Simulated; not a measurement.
Nudged elastic band run: GaH₃O₂

Input file:

```yaml
crystal:
  periodic: [false, false, false]
  atoms:
    - { symbol: Ga, position_ang: [-0.01777, 0.473716, 0.14328] }
    - { symbol: O, position_ang: [0.209909, -1.181371, 0.795531] }
    - { symbol: O, position_ang: [-0.27022, 0.506705, -1.622365] }
    - { symbol: H, position_ang: [-0.255283, -0.369702, -2.03028] }
    - { symbol: H, position_ang: [-0.009862, 1.792987, 0.962886] }
    - { symbol: H, position_ang: [0.343324, -1.222234, 1.751048] }
magnetization:
  spin_polarized: true
basis:
  gaussian: { orbitals: def2-SVP }
hamiltonian:
  xc: b3lyp
neb:
  order_check: false
  images: 7
  f_tol: 0.05
  max_iterations: 60
  final_atoms:
    - { symbol: Ga, position_ang: [-0.13738283, 1.11604495, -0.11919164] }
    - { symbol: O, position_ang: [0.48976244, -0.97580356, 0.33834007] }
    - { symbol: O, position_ang: [-0.54377642, 0.43901957, -1.60041885] }
    - { symbol: H, position_ang: [0.14328982, -1.00795008, -0.59840945] }
    - { symbol: H, position_ang: [0.12967446, 1.98573408, 1.11738981] }
    - { symbol: H, position_ang: [-0.08146948, -1.55694397, 0.86239006] }
  initial_path:
    images:
      - { positions_ang: [[-0.01777, 0.473716, 0.14328], [0.209909, -1.181371, 0.795531], [-0.27022, 0.506705, -1.622365], [-0.255283, -0.369702, -2.03028], [-0.009862, 1.792987, 0.962886], [0.343324, -1.222234, 1.751048]] }
      - { positions_ang: [[-0.03686235, 0.62236624, 0.08641059], [0.25473062, -1.13615671, 0.71292454], [-0.28997525, 0.43561224, -1.5967255], [-0.19460596, -0.45656891, -1.70241865], [-0.00564785, 1.8954167, 0.95670071], [0.27245879, -1.36056857, 1.54320831]] }
      - { positions_ang: [[-0.0559547, 0.77101648, 0.02954118], [0.29955224, -1.09094242, 0.63031808], [-0.3097305, 0.36451949, -1.571086], [-0.13392892, -0.54343582, -1.3745573], [-0.0014337, 1.9978464, 0.95051541], [0.20159358, -1.49890314, 1.33536862]] }
      - { positions_ang: [[-0.07504705, 0.91966672, -0.02732823], [0.34437386, -1.04572813, 0.54771162], [-0.32948575, 0.29342673, -1.5454465], [-0.07325188, -0.63030273, -1.04669595], [0.00278045, 2.10027611, 0.94433012], [0.13072837, -1.63723771, 1.12752894]] }
      - { positions_ang: [[-0.0941394, 1.06831696, -0.08419763], [0.38919548, -1.00051383, 0.46510516], [-0.349241, 0.22233398, -1.519807], [-0.01257483, -0.71716964, -0.7188346], [0.0069946, 2.20270581, 0.93814483], [0.05986316, -1.77557228, 0.91968925]] }
      - { positions_ang: [[-0.10495026, 1.08024896, -0.09294613], [0.41433722, -0.99433626, 0.43341389], [-0.39787486, 0.27650538, -1.53995996], [0.02639133, -0.78986475, -0.68872831], [0.03766456, 2.14846288, 0.98295607], [0.02453, -1.7209152, 0.90536445]] }
      - { positions_ang: [[-0.11576111, 1.09218096, -0.10169464], [0.43947896, -0.9881587, 0.40172261], [-0.44650871, 0.33067678, -1.56011293], [0.0653575, -0.86255986, -0.65862202], [0.06833453, 2.09421995, 1.02776732], [-0.01080316, -1.66625813, 0.89103965]] }
      - { positions_ang: [[-0.12657197, 1.10411296, -0.11044314], [0.4646207, -0.98198113, 0.37003134], [-0.49514256, 0.38484817, -1.58026589], [0.10432366, -0.93525497, -0.62851574], [0.0990045, 2.03997701, 1.07257857], [-0.04613632, -1.61160105, 0.87671486]] }
      - { positions_ang: [[-0.13738283, 1.11604495, -0.11919164], [0.48976244, -0.97580356, 0.33834007], [-0.54377642, 0.43901957, -1.60041885], [0.14328982, -1.00795008, -0.59840945], [0.12967446, 1.98573408, 1.11738981], [-0.08146948, -1.55694397, 0.86239006]] }
```

Launched with:

```bash
$ dft run input.yaml --threads 2 --pin off --max-ram 3072MiB --backend cpu --events-out ev --progress --plain --runs-dir out
```

Output, in part (warnings, iteration lines, the closing report on the highest movable image, with atoms numbered from 0):

```
NEB end point (image 0): max|allowed force component| = 2.078e-2 eV/Å (the criterion of neb.relax_end_points is 1.000e-2)
NEB end point (image 8): max|allowed force component| = 2.836e-2 eV/Å (the criterion of neb.relax_end_points is 1.000e-2)
NEB iter   1: max|band force component| = 1.228e1 eV/Å  barrier→ = 2.1492 eV  barrier← = 0.2708 eV  Δτ_max = 0.1996 Å  (248 SCF iters)
NEB iter   2: max|band force component| = 2.067e0 eV/Å  barrier→ = 2.0237 eV  barrier← = 0.1453 eV  Δτ_max = 0.2000 Å  (211 SCF iters)
NEB iter   3: max|band force component| = 3.074e0 eV/Å  barrier→ = 2.1317 eV  barrier← = 0.2532 eV  Δτ_max = 0.1003 Å  (212 SCF iters)
NEB iter   4: max|band force component| = 2.965e0 eV/Å  barrier→ = 2.0779 eV  barrier← = 0.1995 eV  Δτ_max = 0.1000 Å  (203 SCF iters)
NEB iter   5: max|band force component| = 1.034e0 eV/Å  barrier→ = 1.9616 eV  barrier← = 0.0832 eV  Δτ_max = 0.0559 Å  (197 SCF iters)
NEB iter   6: max|band force component| = 8.465e-1 eV/Å  barrier→ = 1.9351 eV  barrier← = 0.0567 eV  Δτ_max = 0.1014 Å  (194 SCF iters)
NEB iter   7: max|band force component| = 6.563e-1 eV/Å  barrier→ = 1.9324 eV  barrier← = 0.0540 eV  Δτ_max = 0.1919 Å  (195 SCF iters)
NEB iter   8: max|band force component| = 2.692e0 eV/Å  barrier→ = 1.9375 eV  barrier← = 0.0591 eV  Δτ_max = 0.1010 Å  (201 SCF iters)
NEB iter   9: max|band force component| = 4.775e-1 eV/Å  barrier→ = 1.9412 eV  barrier← = 0.0628 eV  CI = image 7  Δτ_max = 0.1877 Å  (201 SCF iters)
NEB iter  10: max|band force component| = 1.163e0 eV/Å  barrier→ = 1.9567 eV  barrier← = 0.0783 eV  CI = image 7  Δτ_max = 0.1009 Å  (208 SCF iters)
NEB iter  11: max|band force component| = 6.210e-1 eV/Å  barrier→ = 1.9517 eV  barrier← = 0.0732 eV  CI = image 7  Δτ_max = 0.0998 Å  (196 SCF iters)
NEB iter  12: max|band force component| = 3.960e-1 eV/Å  barrier→ = 1.9474 eV  barrier← = 0.0689 eV  CI = image 7  Δτ_max = 0.0994 Å  (194 SCF iters)
NEB iter  13: max|band force component| = 2.814e-1 eV/Å  barrier→ = 1.9423 eV  barrier← = 0.0639 eV  CI = image 7  Δτ_max = 0.1003 Å  (190 SCF iters)
NEB iter  14: max|band force component| = 4.393e-1 eV/Å  barrier→ = 1.9407 eV  barrier← = 0.0623 eV  CI = image 7  Δτ_max = 0.0497 Å  (195 SCF iters)
NEB iter  15: max|band force component| = 1.405e-1 eV/Å  barrier→ = 1.9405 eV  barrier← = 0.0621 eV  CI = image 7  Δτ_max = 0.0992 Å  (188 SCF iters)
NEB iter  16: max|band force component| = 1.055e-1 eV/Å  barrier→ = 1.9405 eV  barrier← = 0.0621 eV  CI = image 7  Δτ_max = 0.0772 Å  (187 SCF iters)
NEB iter  17: max|band force component| = 1.272e-1 eV/Å  barrier→ = 1.9405 eV  barrier← = 0.0621 eV  CI = image 7  Δτ_max = 0.0176 Å  (185 SCF iters)
NEB iter  18: max|band force component| = 5.839e-2 eV/Å  barrier→ = 1.9405 eV  barrier← = 0.0621 eV  CI = image 7  Δτ_max = 0.0139 Å  (173 SCF iters)
NEB iter  19: max|band force component| = 8.406e-2 eV/Å  barrier→ = 1.9405 eV  barrier← = 0.0621 eV  CI = image 7  Δτ_max = 0.0045 Å  (176 SCF iters)
NEB iter  20: max|band force component| = 9.543e-3 eV/Å  barrier→ = 1.9405 eV  barrier← = 0.0621 eV  CI = image 7  Δτ_max = 0.0000 Å  (345 SCF iters)
Total energy: -56511.71812396 eV, -2076.7673360374 hartree
Atom 0 at    -0.095261     1.017331    -0.042371 Å, force     0.000031    -0.000122    -0.000013 eV/Å
Atom 1 at     0.475389    -0.937999     0.327268 Å, force    -0.000047     0.000051    -0.000044 eV/Å
Atom 2 at    -0.455923     0.241543    -1.524326 Å, force    -0.000017     0.000023    -0.000018 eV/Å
Atom 3 at     0.047107    -0.822457    -0.701860 Å, force     0.000027    -0.000021     0.000027 eV/Å
Atom 4 at     0.085212     2.048603     1.080253 Å, force    -0.000002     0.000079     0.000043 eV/Å
Atom 5 at    -0.056425    -1.546920     0.861135 Å, force     0.000008    -0.000010     0.000005 eV/Å
Dipole moment:    -0.043650     0.067338     0.763376 e Å
```

It converged. The profile has 2 maxima (images 2, 7) with wells between them (image 3): this band takes more than one step, which may be the mechanism or a detour left from its start path. A vibrational analysis at the climbing image gives one clearly imaginary mode, 785i cm⁻¹: a first-order saddle point. The orbitals were unrestricted but ended closed-shell.

Final band (atoms are numbered from 1 in the order of the input):

| image | path coordinate (Å) | energy (eV) | O3–H4 (Å) | O2–H4 (Å) |
| --- | --- | --- | --- | --- |
| 0 | 0.00 | 0.00 | 0.97 | 2.98 |
| 1 | 0.49 | 0.09 | 0.97 | 2.92 |
| 2 | 0.98 | 0.16 | 0.97 | 3.11 |
| 3 | 1.47 | 0.07 | 0.96 | 3.32 |
| 4 | 1.96 | 0.12 | 0.97 | 2.85 |
| 5 | 2.45 | 0.43 | 0.98 | 2.28 |
| 6 | 2.94 | 1.03 | 1.03 | 1.66 |
| 7 | 3.43 | 1.94 | 1.44 | 1.12 |
| 8 | 3.79 | 1.88 | 1.89 | 1.00 |

The run took 2.5 min on 2 threads of Intel(R) Xeon(R) 6975P-C (Granite Rapids) (shared host), peak memory 0.22 GiB.
